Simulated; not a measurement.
## A basis-limit estimate, worked out

An elementary step of CH₅BF₂, singlet (CH₃BF₂ ([CH3][B]([F])[F]) + H₂ → BHF₂ ([F][BH][F]) + CH₄; bonds formed: B1–H6, C2–H5; bonds broken: B1–C2, H5–H6). “Start” is the structure reached by relaxing down from the saddle towards the reactants; PBE0-D4/def2-TZVP structures. The saddle:

```
9
angstrom
B -0.2306 -0.7738 0.2734
C 0.0416 0.8540 -0.3241
F -0.6973 -1.5461 -0.7358
F -0.9340 -0.7102 1.4282
H 0.9009 -0.1963 0.1733
H 1.0119 -1.1857 0.5678
H -1.0267 0.9912 -0.5123
H 0.3624 1.6029 0.4003
H 0.5717 0.9639 -1.2707
```

Program: an electronic-structure code. Basis: def2-TZVPP and def2-QZVPP. Cores are frozen in the correlated methods.

Energies in eV:

| quantity | saddle | start |
| --- | --- | --- |
| Hartree–Fock, triple zeta (X = 3) | -7196.49707 | -7199.27654 |
| Hartree–Fock, quadruple zeta (X = 4) | -7196.82837 | -7199.61830 |
| MP2 correlation, X = 3 | -22.45808 | -21.78811 |
| MP2 correlation, X = 4 | -24.30868 | -23.62893 |
| CCSD(T) correlation, X = 3 | -23.81065 | -23.17119 |

**Question.** Work out the barrier at the basis limit: extrapolate Hartree–Fock as E(X) = E∞ + A exp(−7.88 √X) and the MP2 correlation as E(X) = E∞ + B X^−2.97 (the exponents that Neese and Valeev fitted for def2-TZVPP and QZVPP), then add CCSD(T) − MP2 in triple zeta.

**Answer.** Each step is linear, so take the differences first (saddle − start): Hartree–Fock 2.77947 (X = 3) and 2.78993 (X = 4); MP2 correlation -0.66997 and -0.67975; CCSD(T) correlation -0.63946.
Two points give E∞ = E(4) + w [E(4) − E(3)], with w = 1/(exp(7.88 (2 − √3)) − 1) = 0.1377 for Hartree–Fock and w = 1/((4/3)^2.97 − 1) = 0.7407 for the correlation.
Hartree–Fock: 2.78993 + 0.1377 × 0.01046 = 2.7914 eV.
MP2 correlation: -0.67975 + 0.7407 × (-0.00978) = -0.6870 eV.
CCSD(T) − MP2: -0.63946 − (-0.66997) = 0.0305 eV.
Sum: 2.7914 + (-0.6870) + 0.0305 = 2.1349 eV, or 49.23 kcal/mol. Plain CCSD(T) in triple zeta gives 2.1400 eV, so the larger basis shifts the result by -0.0051 eV.

The T1 diagnostic stays at or below 0.013.

Labels in which every atom is bracketed show which atoms are joined, not bond orders.

For scale, one of the runs: CCSD(T)/def2-TZVPP, 194 basis functions, launched by `dft run in.yaml --threads 4 --pin off --events-out ev --progress --plain --max-ram 9574MiB`. The run took 53 s on 4 CPU threads of an Arm Neoverse V1 (shared host), with 2.4 GiB of host memory at its peak.
